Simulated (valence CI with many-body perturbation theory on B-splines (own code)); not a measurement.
Forbidden lines of Og¹¹¹⁺

Computed by valence CI with perturbative core correlation (CI+MBPT): five valence electrons over a frozen Dirac-Fock core [He], a basis of 11 s, 11 p, 10 d, 8 f, 5 g, 2 h functions for each j, with the one-electron correlation potential Σ1 (screened to all orders), the two-electron term Σ2, the three-electron term Σ3, Breit, model QED; selected single and double excitations, second order for the rest, scaled by the run's own slope (own B-spline code, finite nucleus).

The last digits are not significant, and no measured levels were compared; by estimate large intervals hold to a few tenths of a per cent, small ones and those within an open d or f shell to about a per cent. Among the levels kept, up to 5000 cm⁻¹ of a level comes from second order outside the variational space, and about a tenth of that is noise between levels of different J, which matters for small intervals. The start configuration was taken from a lighter ion of the sequence.

Lines 51 to 100 of 105 in falling wavelength, among levels below 3072.8 Ry, chosen from the decays that carry over 1 % of a level's rate. Wavelengths and rates use the calculated energies. Electric multipoles are in the length gauge, E1 and E2 with the static RPA response of the core. Weak lines are less certain than strong ones. Lines between different terms over intervals too small for the method are left out, as are lines whose strength nearly cancels. The highest levels of a list are the least certain.

Levels are named by their leading jj configuration (3d3/2^4 stands for four electrons in 3d with j = 3/2), which in mixed levels can hold well under half, so a name can repeat and another be missing. Letters in brackets count levels of one name in rising energy.

```tsv
λ vac (nm)	Upper	Lower	Type	A (s⁻¹)	Branch %
0.05952	(2s^2 2p1/2 2p3/2 3p1/2) J=3/2 [b]	(2s^2 2p1/2 2p3/2^2) J=5/2	E2	1.73e+13	10.4
0.05950	(2s^2 2p1/2 2p3/2 3p1/2) J=3/2 [b]	(2s^2 2p1/2 2p3/2^2) J=3/2	M1	4.24e+12	2.5
0.05950	(2s^2 2p1/2 2p3/2 3p1/2) J=3/2 [b]	(2s^2 2p1/2 2p3/2^2) J=3/2	E2	2.85e+12	1.7
0.04943	(2s^2 2p1/2 2p3/2 3p3/2) J=5/2 [b]	(2s^2 2p1/2 2p3/2^2) J=1/2	E2	9.72e+12	2.9
0.04943	(2s^2 2p1/2 2p3/2 3p3/2) J=3/2 [b]	(2s^2 2p1/2 2p3/2^2) J=1/2	E2	9.66e+12	2.8
0.04942	(2s 2p1/2^2 2p3/2 3p3/2) J=7/2	(2s 2p1/2^2 2p3/2^2) J=5/2	E2	1.74e+13	5.5
0.04939	(2s^2 2p1/2^2 3p3/2) J=3/2	(2s^2 2p1/2^2 2p3/2) J=3/2	E2	2.42e+13	7.5
0.04939	(2s 2p1/2^2 2p3/2 3p3/2) J=1/2 [b]	(2s 2p1/2^2 2p3/2^2) J=3/2	E2	3.06e+13	1.2
0.04937	(2s 2p1/2^2 2p3/2 3p3/2) J=3/2 [a]	(2s 2p1/2^2 2p3/2^2) J=5/2	E2	1.18e+13	1.3
0.04930	(2s^2 2p1/2 2p3/2 3p3/2) J=5/2 [a]	(2s^2 2p1/2 2p3/2^2) J=5/2	E2	3.87e+12	1.1
0.04930	(2s^2 2p1/2 2p3/2 3p3/2) J=7/2	(2s^2 2p1/2 2p3/2^2) J=5/2	E2	1.75e+13	5.2
0.04929	(2s^2 2p1/2 2p3/2 3p3/2) J=3/2 [a]	(2s^2 2p1/2 2p3/2^2) J=5/2	E2	1.35e+13	4.0
0.04929	(2s^2 2p1/2 2p3/2 3p3/2) J=1/2 [a]	(2s^2 2p1/2 2p3/2^2) J=5/2	E2	6.62e+12	1.9
0.04928	(2s^2 2p1/2 2p3/2 3p3/2) J=5/2 [a]	(2s^2 2p1/2 2p3/2^2) J=3/2	E2	1.56e+13	4.6
0.04928	(2s^2 2p1/2 2p3/2 3p3/2) J=3/2 [a]	(2s^2 2p1/2 2p3/2^2) J=3/2	E2	5.84e+12	1.7
0.04928	(2s^2 2p1/2 2p3/2 3p3/2) J=1/2 [a]	(2s^2 2p1/2 2p3/2^2) J=3/2	E2	1.29e+13	3.8
0.04927	(2s 2p1/2^2 2p3/2 3p3/2) J=1/2 [a]	(2s 2p1/2^2 2p3/2^2) J=5/2	E2	2.82e+13	1.9
0.04907	(2s^2 2p1/2 2p3/2 3p3/2) J=1/2 [b]	(2s^2 2p1/2 2p3/2^2) J=5/2	E2	3.06e+13	7.9
0.04905	(2s^2 2p1/2 2p3/2 3p3/2) J=1/2 [b]	(2s^2 2p1/2 2p3/2^2) J=3/2	E2	1.84e+13	4.8
0.04757	(2s 2p1/2^2 2p3/2 3d5/2) J=9/2	(2s 2p1/2^2 2p3/2^2) J=5/2	M2	3.56e+12	48.5
0.04757	(2s 2p1/2^2 2p3/2 3d5/2) J=9/2	(2s 2p1/2^2 2p3/2^2) J=5/2	E3	2.40e+11	3.3
0.04742	(2s^2 2p1/2 2p3/2 3d5/2) J=9/2	(2s^2 2p1/2 2p3/2^2) J=5/2	M2	3.57e+12	37.9
0.04742	(2s^2 2p1/2 2p3/2 3d5/2) J=9/2	(2s^2 2p1/2 2p3/2^2) J=5/2	E3	2.43e+11	2.6
0.04742	(2s^2 2p1/2 2p3/2 3d5/2) J=7/2 [a]	(2s^2 2p1/2 2p3/2^2) J=3/2	M2	3.15e+12	6.7
0.03638	(2s^2 2p1/2^2 4p3/2) J=3/2	(2s^2 2p1/2^2 2p3/2) J=3/2	E2	9.34e+12	3.7
0.03592	(2s^2 2p1/2^2 4f5/2) J=5/2	(2s^2 2p1/2^2 2p3/2) J=3/2	E2	2.59e+13	1.1
0.03576	(2s^2 2p1/2^2 4f7/2) J=7/2	(2s^2 2p1/2^2 2p3/2) J=3/2	E2	1.05e+14	4.6
0.03243	(2s^2 2p1/2^2 5p3/2) J=3/2	(2s^2 2p1/2^2 2p3/2) J=3/2	E2	4.54e+12	2.3
0.03225	(2s^2 2p1/2^2 5f5/2) J=5/2	(2s^2 2p1/2^2 2p3/2) J=3/2	E2	1.77e+13	1.4
0.03218	(2s^2 2p1/2^2 5f7/2) J=7/2	(2s^2 2p1/2^2 2p3/2) J=3/2	E2	7.21e+13	6.0
0.03076	(2s^2 2p1/2 2p3/2 3p3/2) J=5/2 [a]	(2s^2 2p1/2^2 2p3/2) J=3/2	M1	8.95e+12	2.6
0.03076	(2s^2 2p1/2 2p3/2 3p3/2) J=5/2 [a]	(2s^2 2p1/2^2 2p3/2) J=3/2	E2	3.76e+12	1.1
0.03076	(2s^2 2p1/2 2p3/2 3p3/2) J=7/2	(2s^2 2p1/2^2 2p3/2) J=3/2	E2	2.32e+13	6.9
0.03076	(2s^2 2p1/2 2p3/2 3p3/2) J=3/2 [a]	(2s^2 2p1/2^2 2p3/2) J=3/2	E2	1.85e+13	5.5
0.03076	(2s^2 2p1/2 2p3/2 3p3/2) J=1/2 [a]	(2s^2 2p1/2^2 2p3/2) J=3/2	E2	9.34e+12	2.7
0.03076	(2s^2 2p1/2 2p3/2 3p3/2) J=1/2 [a]	(2s^2 2p1/2^2 2p3/2) J=3/2	M1	6.23e+12	1.8
0.03072	(2s^2 2p1/2 2p3/2 3p3/2) J=5/2 [b]	(2s^2 2p1/2^2 2p3/2) J=3/2	E2	1.94e+13	5.8
0.03072	(2s^2 2p1/2 2p3/2 3p3/2) J=3/2 [b]	(2s^2 2p1/2^2 2p3/2) J=3/2	M1	8.24e+12	2.4
0.03072	(2s^2 2p1/2 2p3/2 3p3/2) J=3/2 [b]	(2s^2 2p1/2^2 2p3/2) J=3/2	E2	4.25e+12	1.3
0.03067	(2s^2 2p1/2 2p3/2 3p3/2) J=1/2 [b]	(2s^2 2p1/2^2 2p3/2) J=3/2	E2	1.35e+13	3.5
0.03067	(2s^2 2p1/2 2p3/2 3p3/2) J=1/2 [b]	(2s^2 2p1/2^2 2p3/2) J=3/2	M1	4.37e+12	1.1
0.03064	(2s^2 2p1/2^2 6p3/2) J=3/2	(2s^2 2p1/2^2 2p3/2) J=3/2	E2	2.62e+12	1.8
0.03054	(2s^2 2p1/2^2 6f5/2) J=5/2	(2s^2 2p1/2^2 2p3/2) J=3/2	E2	1.29e+13	1.9
0.03050	(2s^2 2p1/2^2 6f7/2) J=7/2	(2s^2 2p1/2^2 2p3/2) J=3/2	E2	4.59e+13	6.6
0.03029	(2s 2p1/2^2 2p3/2 3d3/2) J=5/2 [a]	(2s^2 2p1/2^2 2p3/2) J=3/2	E2	1.44e+14	9.2
0.03029	(2s 2p1/2^2 2p3/2 3d3/2) J=7/2	(2s^2 2p1/2^2 2p3/2) J=3/2	E2	2.44e+14	24.5
0.03028	(2s 2p1/2^2 2p3/2 3d3/2) J=3/2 [a]	(2s^2 2p1/2^2 2p3/2) J=3/2	E2	5.24e+13	1.9
0.03015	(2s 2p1/2^2 2p3/2 3d3/2) J=3/2 [b]	(2s^2 2p1/2^2 2p3/2) J=3/2	E2	1.87e+14	4.1
0.03015	(2s 2p1/2^2 2p3/2 3d3/2) J=5/2 [b]	(2s^2 2p1/2^2 2p3/2) J=3/2	E2	1.12e+14	3.2
0.03014	(2s 2p1/2^2 2p3/2 3d3/2) J=1/2 [b]	(2s^2 2p1/2^2 2p3/2) J=3/2	E2	2.41e+14	5.2
```

The calculation behind this took 81 s of wall time on one thread of Arm Neoverse V1. The host was shared, so the time is rough.
